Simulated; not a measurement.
A nudged elastic band was laid between two geometries of BClH3N + BrH (8 atoms, charge 0, multiplicity 1).

Computed with an electronic-structure code, RKS PBE-D4/def2-SVP.

```json
{"movable images": "7", "climbing image": "yes", "spring": "5.0 eV/Å²", "optimiser": "quadratic models (default)", "start path": "through a guess of the saddle point", "force threshold": "0.03 eV/Å", "iteration limit": "60", "end points": "relaxed"}
```

First end point:

```xyz
8
Properties=species:S:1:pos:R:3
B -0.015 0.363 0.179
N 0.027 0.155 1.571
H -0.825 0.022 2.119
H 0.862 0.342 2.133
Cl 1.468 0.786 -0.687
H -1.052 0.233 -0.431
Br 0.529 -3.312 1.441
H 0.331 -1.869 1.455
```

Last end point:

```xyz
8
Properties=species:S:1:pos:R:3
B 0.043 -0.512 0.198
N 0.169 -0.152 1.779
H -0.667 -0.471 2.293
H 0.290 0.864 1.919
Cl 1.596 0.125 -0.557
H -0.964 0.028 -0.223
Br -0.132 -2.528 0.194
H 0.991 -0.635 2.179
```

(1) Which bonds break or form, and what moves?

(2) What energy profile does the band end with?

(3) What is the geometry of the highest image?

(4) What are the harmonic wavenumbers there?

Answers

(1) Bonds broken: Br7–H8. Bonds formed: B1–Br7, N2–H8. BClH3N + BrH becomes BBrClH4N.

(2) It converged. The highest image is number 3 of 0 to 8, 48.0 kJ/mol above the first end and 101.9 kJ/mol above the last; the last end lies 53.9 kJ/mol below the first. A vibrational analysis at the climbing image gives one clearly imaginary mode, 837i cm⁻¹: a first-order saddle point. The orbitals stay closed-shell, which can raise the energy where a bond breaks towards radicals; this wasn't checked here.

```csv
image,path coordinate (Å),energy (kJ/mol),Br7–H8 (Å),B1–Br7 (Å),N2–H8 (Å)
0,0.00,0.0,1.46,3.92,2.05
1,0.50,1.5,1.46,3.62,2.06
2,0.99,13.6,1.48,3.17,1.81
3,1.49,48.0,1.70,2.76,1.32
4,1.99,-4.3,2.01,2.30,1.08
5,2.49,-45.3,2.49,2.05,1.03
6,2.99,-48.7,2.69,2.03,1.03
7,3.50,-52.0,2.80,2.02,1.03
8,4.00,-53.9,2.96,2.02,1.03
```

(3) 
```xyz
8
Properties=species:S:1:pos:R:3
B 0.058 -0.038 0.237
N 0.065 -0.073 1.739
H -0.828 0.127 2.206
H 0.854 0.386 2.210
Cl 1.502 0.575 -0.556
H -0.990 -0.136 -0.350
Br 0.416 -2.740 0.646
H 0.248 -1.380 1.647
```

(4) 837i, 94, 285, 312, 373, 430, 715, 736, 816, 906, 1047, 1173, 1191, 1290, 1506, 2648, 3430, 3536 cm⁻¹.

The run took 2.1 min on 2 threads of Arm Neoverse V2 (shared host), peak memory 0.14 GiB.
